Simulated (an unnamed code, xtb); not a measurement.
Isomers of C3HZn in order of energy

4 gas-phase structures of C3HZn, found in a search over its isomers (lower ones may exist). Each was relaxed with GFN2-xTB:

A. `[C]1C=[C][Zn]1`, a doublet
B. a doublet given by its coordinates
C. a doublet given by its coordinates
D. `[C]=C=[CH][Zn]`, a doublet

B (Å):

```xyz
5

C     0.3842   -0.0025   -0.5560
C    -0.0041   -1.1674   -0.7029
C     0.9163    1.2130   -0.6754
Zn    0.5204    2.1916    0.9768
H    -0.3206   -2.1574   -0.8509
```

Close contacts (Å): C1–C2 1.24, C1–C3 1.33, C3–Zn4 1.96, C2–H5 1.05.

C (Å):

```xyz
5

C    -0.3821   -0.2733    0.4497
C     0.7850    0.4657   -0.2814
C    -0.0904    1.0516    0.5847
Zn    1.0673   -1.6246   -0.2990
H    -0.3804    1.9696    1.0400
```

Close contacts (Å): C1–C2 1.56, C1–C3 1.36, C1–Zn4 2.12, C2–C3 1.36, C2–Zn4 2.11, C3–H5 1.06.

Estimate their order in r2SCAN-D4/def2-SVP energy at these geometries, lowest first.

Calculated order at r2SCAN-D4/def2-SVP: B (0.000), C (0.110), D (0.769), A (1.602) eV. CCSD(T)/def2-SVP after further relaxation puts C lowest instead.

Energies above the lowest of each column, in eV; the last columns are at B3LYP-D3(BJ)/def2-SVP geometries and were run for some of them only (a dash: not run or not comparable):

| structure | GFN2-xTB | HF/STO-3G | r2SCAN-D4/def2-SVP | B3LYP-D3(BJ)/def2-SVP | CCSD(T)/def2-SVP |
| --- | --- | --- | --- | --- | --- |
| B | 0.000 | 0.000 | 0.000 | 0.000 | 0.227 |
| C | 0.828 | 0.620 | 0.110 | 0.237 | 0.000 |
| D | 0.885 | 1.093 | 0.769 | 0.547 | 0.678 |
| A | 0.969 | 0.650 | 1.602 | – | – |

CCSD(T)/def2-SVP puts C lowest of those it was run on; GFN2-xTB picks B, HF/STO-3G picks B, r2SCAN-D4/def2-SVP picks B, B3LYP-D3(BJ)/def2-SVP picks B. CCSD(T)/def2-SVP orders those it was run on as C (0.000), B (0.227), D (0.678) eV. Frequencies (B3LYP-D3(BJ)/def2-SVP) were run for B, C, D alone. Open shells are spin-unrestricted, some with notable spin contamination.

Over these structures GFN2-xTB departs from r2SCAN-D4/def2-SVP by 0.367 eV on average once a common shift is removed. The r2SCAN-D4/def2-SVP energy: about 4.5 s on a shared host (unnamed code, xtb 6.7.1).

Hardware for the timed runs behind this: one thread of Arm Neoverse V2. The machines were shared with other jobs.
